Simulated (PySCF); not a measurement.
## Cf⁹¹⁺: ionisation energy

Cf⁹¹⁺ [He] 2s2 2p3 (4S) → Cf⁹²⁺ [He] 2s2 2p2 (3P), as a difference of total energies. All numbers are calculated (PySCF 2.14, the spin-free X2C one-electron Hamiltonian (Gaussian nucleus), in an uncontracted even-tempered set (18 s from 86 bohr⁻², ratio 2.2; 13 p from 110 bohr⁻², ratio 2.2; 5 d from 410 bohr⁻², ratio 2.4; 5 f from 610 bohr⁻², ratio 2.4; 4 g from 910 bohr⁻², ratio 2.4)). Correlated levels: nothing frozen; virtual orbitals above 40 to 60 times the deepest correlated orbital energy dropped. The calculations carry no spin-orbit coupling.

```
                 method  ionisation energy (eV)
                    UHF                 32124.0
                    LDA                 32111.1
                    PBE                 32115.6
                   PBE0                 32118.0
                 r2SCAN                 32125.3
                   BP86                 32118.3
                  TPSSh                 32117.3
    MP2 (all electrons)                 32124.8
SCS-MP2 (all electrons)                 32124.3
```

Spin-orbit coupling is strong in these open shells (close to jj coupling). The scalar numbers leave it out and a first-order estimate fails, so it can dominate the gap to the real levels.

For this ion Breit and QED terms and the two-electron picture change, all absent here, outweigh the differences among the correlated methods.

For comparison: 30500 ± 300 eV (theoretical estimate listed by NIST; NIST Atomic Spectra Database, ionization energies).
